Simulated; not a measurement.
Reactions of CH8GeOSi (`O[SiH2][CH2][GeH3]`).

Gas-phase electronic energies from the program, PBE0-D4/def2-TZVP geometries. CCSD(T)/CBS adds triple-zeta CCSD(T) − MP2 to the extrapolated MP2 energy (def2 sets, frozen cores). This one scheme is used for every species. For Br, Ge outer-core shells are correlated without core-valence functions, which leaves a few kJ/mol of doubt a bond. Scalar relativity is left out up to krypton. Each species was taken in one conformer, which may not be the lowest.

**Question.** Order these by ΔE at CCSD(T)/CBS, lowest first. (Best estimate.)
A. `O[SiH2][CH2][GeH3]` + `C=C[SiH](O)O` → `C=C[SiH](O)O[SiH2]O` + `[CH3][GeH3]`
B. `O[SiH2][CH2][GeH3]` + `OC(F)(F)F` → `FC(F)(F)[O][GeH3]` + `C[SiH2]O`
C. `O[SiH2][CH2][GeH3]` + `C=CCl` → `O[SiH2]/C=C/Cl` + `[CH3][GeH3]`
D. `O[SiH2][CH2][GeH3]` + `C=CN[SiH2]Cl` → `C=C[N]([GeH3])[SiH2]Cl` + `C[SiH2]O`
E. `O[SiH2][CH2][GeH3]` + `BOC` → `BO[CH2][GeH3]` + `C[SiH2]O`
F. `O[SiH2][CH2][GeH3]` + HBr → `O[SiH2]CBr` + GeH₄
G. `O[SiH2][CH2][GeH3]` + `O[Si](O)(O)S` → `O[SiH2]S[Si](O)(O)O` + `[CH3][GeH3]`
H. `O[SiH2][CH2][GeH3]` + `O[Si](F)(Cl)Cl` → `F[Si](Cl)(Cl)[O][GeH3]` + `C[SiH2]O`

**Answer.** A (-29.2 kcal/mol), G (-17.5 kcal/mol), H (-12.4 kcal/mol), B (-9.4 kcal/mol), D (-4.8 kcal/mol), C (-0.4 kcal/mol), E (+4.5 kcal/mol), F (+12.5 kcal/mol).

Largest T1 diagnostic: 0.014, for `BOC`.

Wall times of runs on species here: PBE0-D4/def2-TZVP vibrational analysis (15 runs), 3.5 s to 4.9 min each. They ran on 2 to 4 threads of various AMD EPYC, Arm Neoverse and Intel Xeon processors (where recorded), plus one NVIDIA H100 GPU for one of the runs. Some shared hosts and GPUs; development build.
